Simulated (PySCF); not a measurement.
## Working out the ionisation energy of U

U [Rn] 5f3 6d1 7s2 (high-spin determinant) → U⁺ [Rn] 5f3 7s2 (high-spin determinant). Computed with PySCF 2.14 in cc-pVDZ-X2C (9s8p6d4f1g, 100 functions), with the spin-free X2C one-electron Hamiltonian (Gaussian nucleus). Frozen: [Xe] 4f14 5d10. Energies in hartree (1 hartree = 27.21139 eV):

```csv
part,U (lower),U⁺ (upper)
UHF,-27975.550534,-27975.360862
CCSD correlation,-0.340470,-0.322176
(T),-0.017344,-0.014976
```

Problem. What does Hartree-Fock give?

Solution. (-27975.360862) − (-27975.550534) = 0.189672 hartree = 5.161 eV.

Problem. What do CCSD and CCSD(T) give?

Solution. The CCSD correlation energies differ by 0.018294 hartree = 0.498 eV and the triples by 0.002368 hartree = 0.064 eV, so CCSD gives 5.659 eV and CCSD(T) 5.723 eV.

A first-order spin-orbit estimate adds 0.206 eV to CCSD(T) (valence), giving 5.929 eV against 6.194 eV (measured; NIST Atomic Spectra Database, ionization energies).

One determinant mixes LS terms, so it does not stand for a single term.

A double-zeta basis recovers only part of the correlation energy.

What remains against the reference includes basis incompleteness, the frozen core and higher excitations.

Timing: of two of the runs behind this (PySCF), the shorter took 25 s of wall time and the longer 28 s, on one thread of Arm Neoverse V1. The hosts were shared with other jobs, which can slow a run. Work shared with other runs, such as the integrals, isn't counted.
